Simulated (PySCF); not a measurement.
C2H9BO3Si2.
Atom-mapped SMILES: `[OH:1][B:2]([OH:3])[Si@H:4]1[CH2:5][CH2:6][SiH2:7][O:8]1` (hydrogens: H9 on O1; H10 on O3; H11 on Si4; H12, H13 on C5; H14, H15 on C6; H16, H17 on Si7)

Cartesian coordinates in Å at the PBE0-D3(BJ)/def2-SVP level; atoms count from 1:
```
atom  x, y, z in Å
O1     2.176    1.496    1.088
B2     2.186    0.377    0.314
O3     3.248   -0.465    0.344
Si4    0.507    0.095   -0.783
C5    -0.624   -1.369   -0.331
C6    -1.489   -0.919    0.866
Si7   -1.848    0.922    0.611
O8    -0.450    1.390   -0.198
H9     1.348    1.982    0.951
H10    3.933   -0.147    0.947
H11    0.670    0.216   -2.265
H12   -0.063   -2.292   -0.116
H13   -1.262   -1.585   -1.206
H14   -2.394   -1.536    0.986
H15   -0.918   -1.016    1.806
H16   -3.055    1.169   -0.236
H17   -1.982    1.694    1.881
```

All values: CAM-B3LYP/def2-SVPD (PySCF, non-relativistic), on one gas-phase PBE0-D3(BJ)/def2-SVP geometry that isn't relaxed in the solvent. The solvent is an IEF-PCM continuum (cavity from Bondi-type radii × 1.2), and excitations are vertical TDDFT with non-equilibrium linear response and a frozen core. Specific hydrogen bonds and non-electrostatic terms are outside this model.

Gas-phase singlets (H = HOMO, L = LUMO):

```tsv
state	E (eV)	λ (nm)	f	leading configurations
S1	6.404	194	0.036	H→L+1 54%, H→L 31%
S2	6.694	185	0.008	H→L+2 56%, H→L 15%
S3	7.273	170	0.038	H→L 47%, H→L+2 19%
S4	7.418	167	0.026	H-1→L 46%, H-1→L+2 19%
S5	7.488	166	0.018	H→L+3 19%, H-2→L+2 18%
```

How does the list change in acetonitrile (ε = 35.69)?

```
state  E (eV)  λ (nm)      f  leading configurations  change by rank (eV)
   S1   6.395     194  0.049      H→L+1 68%, H→L 18%               -0.009
   S2   6.679     186  0.011      H→L+2 56%, H→L 20%               -0.015
   S3   7.273     170  0.036      H→L 53%, H→L+2 20%                0.000
   S4   7.375     168  0.039  H-1→L 42%, H-1→L+2 30%               -0.043
   S5   7.464     166  0.003  H-1→L+1 19%, H→L+3 18%               -0.024
```

How do the frontier levels move from gas to acetonitrile?

```csv
orbital,gas (eV),solvent (eV),change (eV)
LUMO+2,0.99,1.10,+0.11
LUMO+1,0.84,0.95,+0.11
LUMO,0.62,0.77,+0.15
HOMO,-9.09,-8.96,+0.13
HOMO-1,-9.82,-9.62,+0.20
HOMO-2,-10.09,-9.90,+0.19
HOMO-3,-10.49,-10.35,+0.14
```

The HOMO–LUMO gap goes from 9.71 to 9.74 eV.

Cost: of two timed runs behind this (TDDFT CAM-B3LYP/def2-SVPD; inputs of 17 atoms), the shorter took 61 s of wall time and the longer 5.7 min, on one thread of Arm Neoverse V2. The hosts were shared with other jobs, which can slow a run.
